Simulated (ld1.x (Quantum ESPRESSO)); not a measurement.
# Logarithmic derivatives: plutonium (Pu), ultrasoft

Pu, ultrasoft, made with ld1.x (Quantum ESPRESSO) 7.5 (PW91, fully relativistic). Core [Xe] 4f14 5d10, reference 5f6 6s2 6p6 6d0 7s1 7p0 (charge +1). Waves: 6s (bound): rcut 2.25, rcutus 2.35 bohr; 7s (bound): rcut 2.25, rcutus 2.35 bohr; 6p (bound): rcut 2.30, rcutus 2.60 bohr; 7p (bound, empty): rcut 2.30, rcutus 2.60 bohr; 6d (bound, empty): rcut 2.60, rcutus 2.75 bohr; 6d channel at 3.95 Ry: rcut 2.60, rcutus 2.75 bohr; 5f (bound): rcut 1.45, rcutus 1.60 bohr; 5f channel at -0.25 Ry: rcut 1.45, rcutus 1.60 bohr. Local part: all-electron potential smoothed inside 1.45 bohr (lloc = -1). Core correction: Bessel-smoothed model core, default radius (core density twice the valence density). Augmentation charge: PSQ, radius 1.25 bohr.

Open shells are filled in proportion to 2j + 1 (rel_dist='average').

The phase is arctan(r·u′/u) with u = r·R(r), unwrapped; energies in Ry, scanned from -6 to 5 Ry. A pole is an energy at which the radial function vanishes at the test radius. The pseudo phase is shifted by a multiple of π to meet the all-electron one at the reference energy, and phase errors are pseudo minus all-electron; the curves can meet again beyond the range given. Levels narrower than the energy grid can be missing from the lists of poles.

**Question.** For each channel, where are the poles, and over which energies does the pseudopotential scatter like the atom?

**Answer.**

```csv
channel,radius (bohr),reference energy (Ry),"poles, all-electron","poles, pseudo",unbroken range about the reference energy with phases within 0.05 rad,phase error 1 Ry above the reference energy (rad)
s,3.01,-0.66,"-3.99, 2.04","-3.99, 2.06",below 4.9,+0.001
p1/2,3.01,-0.43,"-2.53, 3.14","-2.56, 1.11",-2.2 to 0.0,-0.516
p3/2,3.01,-0.36,"-1.65, 4.16","-1.66, -1.17",-1.1 to 0.6,+0.059
d3/2,3.01,-0.53,0.45,0.43,the whole range,-0.003
d5/2,3.01,-0.49,0.60,0.58,the whole range,-0.003
f5/2,3.01,-0.63,"-0.54, 3.56","-0.54, 3.56",the whole range,+0.000
f7/2,3.01,-0.56,"-0.45, 3.63","-0.45, 3.63",the whole range,-0.000
```

An occupied level of the Bessel-basis test differs from the generator's by 0.06 Ry, so cutoffs and ghosts were not judged. Its overlap operator is not positive definite in a basis up to 400 Ry (lowest eigenvalue p1/2 -0.21, p3/2 -0.03), so the file is unfit for use: the generalised eigenproblem breaks down once the basis is large enough, and its test numbers describe a broken file.

Phases in the p3/2 channel:

```
E (Ry)  all-electron  pseudo
 -6.00         1.417   4.558
 -5.48         1.408   4.547
 -4.96         1.395   4.535
 -4.44         1.380   4.519
 -3.92         1.358   4.496
 -3.40         1.324   4.461
 -2.88         1.256   4.391
 -2.36         0.974   4.100
 -1.84        -1.415   1.726
 -1.32        -1.684   1.437
 -0.80        -1.782  -1.779
 -0.28        -1.882  -1.882
  0.24        -2.054  -2.045
  0.76        -2.528  -2.430
  1.28        -3.724  -3.425
  1.80        -4.313  -4.153
  2.32        -4.506  -4.406
  2.84        -4.598  -4.520
  3.36        -4.654  -4.585
  3.88        -4.694  -4.627
  4.40        -4.727  -4.658
  4.92        -4.757  -4.681
```

Timing: the calculation behind this took 3.6 s of wall time on one thread (processor not recorded).
